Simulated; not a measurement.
The numbers below are computed, except where a source is named.
All-electron atom: Sm3+ in [Xe] 4f4.75 5d0.25 (fractional occupations, a model configuration). Level of theory: Dirac Kohn-Sham, PBE, spin-unpolarised, spherical densities, finite nucleus; open shells fill j = l - 1/2 first; Fermi nuclear charge, rms radius 5.0819 fm (a radial shooting solver on a logarithmic mesh with Libxc functionals).

Spin-orbit splittings of the eigenvalues, e(l+1/2) - e(l-1/2), with zeta = 2 splitting/(2l+1) and mean radii in bohr:

| shell | occ. | splitting (eV) | zeta (eV) | <r> j=l-1/2 | <r> j=l+1/2 |
|---|---|---|---|---|---|
| 2p | 6 | 602.8 | 401.9 | 0.08073 | 0.08736 |
| 3p | 6 | 122.0 | 81.35 | 0.2442 | 0.2569 |
| 3d | 10 | 26.49 | 10.60 | 0.2286 | 0.2326 |
| 4p | 6 | 26.94 | 17.96 | 0.5919 | 0.6205 |
| 4d | 10 | 4.841 | 1.936 | 0.6610 | 0.6711 |
| 4f | 4.75 | 0.6124 | 0.1750 | 0.8889 | 0.8986 |
| 5p | 6 | 3.982 | 2.655 | 1.521 | 1.600 |
| 5d | 0.25 | 0.4110 | 0.1644 | 2.172 | 2.205 |

Timing: the calculation behind this took 0.13 s of wall time on one thread (processor not recorded).
